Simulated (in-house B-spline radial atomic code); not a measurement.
# Ionising the radium ion Ra²⁺ with different functionals

Computed with a radial B-spline atomic code at the basis-set limit: four-component Dirac-Coulomb Hamiltonian, Fermi nucleus of rms radius 5.7211 fm, spin-restricted, spherical fractional occupations for the functionals, and exact exchange of hybrids averaged over the configuration. The ionisation energy is the difference of two self-consistent energies, [Xe] 4f14 5d10 6s2 6p6 → [Xe] 4f14 5d10 6s2 6p5, without Breit or QED terms; ε is the level of the shell that loses the electron (mean over j). The electron is taken from both j subshells in proportion to 2j + 1, so the result is a j average, not the step between ground levels.

```
method                    rung  ΔSCF (eV)  -ε(6p) (eV)
  PBE0           global hybrid      34.26        30.53
 B97-1           global hybrid      34.16        30.21
 wB97X  range-separated hybrid      33.98        32.82
 HSE06  range-separated hybrid      34.20        30.07
```

Problem. Among the functionals, which spreads more, the ΔSCF values or the orbital energies?

Solution. The orbital energies: ΔSCF values span about 0.27 eV and the orbital energies 2.75 eV; here energy differences depend much less on the functional than eigenvalues do.

Problem. How do they compare with the NIST value?

Solution. NIST lists 31 eV ± 1.6 (tabulated theory, ground level to ground level). Errors run from +2.98 to +3.26 eV. The correlated functionals all miss on the same side by more than they spread, so the cause is common to them (Breit-QED terms, spin polarisation, the choice among j levels, multiplet and fine-structure energies, or a listed next ion that isn't the cheapest removal here) and closeness doesn't rank the functionals.

Cost: 4 timed runs behind this took 5.2 to 23 s of wall time each, on one thread (processor not recorded).
